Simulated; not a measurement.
The curium ion Cm4+, 92 electrons, occupied as [Rn] 5f6 (the NIST ground configuration).

Calculated with a radial shooting solver on a logarithmic mesh with Libxc functionals: non-relativistic Kohn-Sham, Slater X-alpha with alpha = 0.999, spin-polarised, spherical densities, point nucleus; open shells are filled with parallel spins first (spin-orbit coupling, left out, can overturn this in heavy ions); relativity is left out, which matters for an element this heavy.

Energy parts (eV):
part                   energy
total              -778140.26
kinetic             778140.26
electron-nucleus  -1837607.08
Hartree             299602.19
exchange            -18275.63

Orbitals (lengths in bohr, moments of r in powers of bohr):
orbital  occ.  eigenvalue (eV)       <r^4>
1s down     1        -110163.2   2.750e-07
1s up       1        -110163.2   2.750e-07
2s up       1        -19385.88  0.00004254
2s down     1        -19385.70  0.00004254
2p up       3        -18807.30  0.00002623
2p down     3        -18807.19  0.00002623
3s up       1        -5013.809    0.001344
3s down     1        -5012.082    0.001343
3p up       3        -4723.740    0.001157
3p down     3        -4722.130    0.001157
3d up       5        -4177.401   0.0007284
3d down     5        -4176.165   0.0007281
4s up       1        -1338.937     0.02495
4s down     1        -1337.948     0.02489
4p up       3        -1201.760     0.02531
4p down     3        -1200.734     0.02523
4d up       5        -943.9634     0.02549
4d down     5        -942.8307     0.02538
4f up       7        -583.7744     0.02399
4f down     7        -582.2371     0.02382
5s up       1        -335.8706      0.4119
5s down     1        -329.5469      0.4074
5p up       3        -280.6541      0.4862
5p down     3        -274.1253      0.4812
5d up       5        -182.5163      0.7362
5d down     5        -175.6380      0.7350
6s up       1         -84.5476       8.229
6s down     1         -80.3302       9.029
6p up       3         -67.2813       11.79
5f up       6         -66.3306       2.491
6p down     3         -63.8364       13.18
5f down     0         -59.6131       2.842

The highest occupied level is 6p down at -63.836 eV. The spin density at the nucleus is -0.539 e/bohr^3 (1s 0.010, 2s -0.864, 3s -1.203, 4s -0.834, 5s -6.018, 6s 8.372). The electron density at the nucleus is 6.407e+05 e/bohr^3. The density falls to 0.001 e/bohr^3 at r = 3.25 bohr. Virial ratio -V/T = 2.00000. For comparison, the ionisation energy in NIST's Atomic Spectra Database is 51 eV (theoretical). In exact Kohn-Sham theory the highest level is minus the ionisation energy, but local and semilocal functionals leave it too shallow, through self-interaction and a potential that decays too fast; potentials with the right tail come closer. Summed over all electrons, <r^2> = 46.12 bohr^2, which gives a Langevin (diamagnetic) susceptibility term of -36.5 x 10^-6 cm^3/mol.

The calculation behind this took 0.29 s of wall time on one thread (processor not recorded).
